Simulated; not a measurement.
Results of a calculation; reference values are marked as such.
Cl II, 16 electrons, occupied as [Ne] 3s1.5 3p4 4f0.5 (fractional occupations, a model configuration).

Code: a radial shooting solver on a logarithmic mesh with Libxc functionals. Model: Dirac Kohn-Sham, BP86, spin-unpolarised, spherical densities, point nucleus; open shells fill j = l - 1/2 first.

Energy parts (eV):
total: -12532.292
kinetic: 12598.875
electron-nucleus: -29617.382
Hartree: 5241.080
exchange-correlation: -754.865

Orbitals (lengths in bohr, moments of r in powers of bohr; r(max) is where P^2 peaks):
orbital  occ.  eigenvalue (eV)   r(max)      <r>    <r^2>  small-component weight
1s1/2       2        -2772.290  0.05944  0.09094  0.01113                3.66e-03
2s1/2       2        -272.1861   0.3617   0.4438   0.2340                5.74e-04
2p1/2       2        -212.2817   0.3002   0.4049   0.2044                5.53e-04
2p3/2       4        -210.5802   0.3021   0.4072   0.2066                5.49e-04
3s1/2     1.5         -37.3452    1.255    1.462    2.463                1.00e-04
3p1/2       2         -24.4591    1.362    1.639    3.147                8.04e-05
3p3/2       2         -24.3045    1.367    1.645    3.172                7.99e-05
4f5/2     0.5          -2.1013    9.749    10.74    125.2                2.25e-06

The highest occupied level is 4f5/2 at -2.101 eV. The density falls to 0.001 e/bohr^3 at r = 3.44 bohr.

Empty levels of this run are not shown, since the potential may be unsettled where no density lies.

Time and hardware: the run behind this took 0.2 s (wall time) on one thread (processor not recorded).
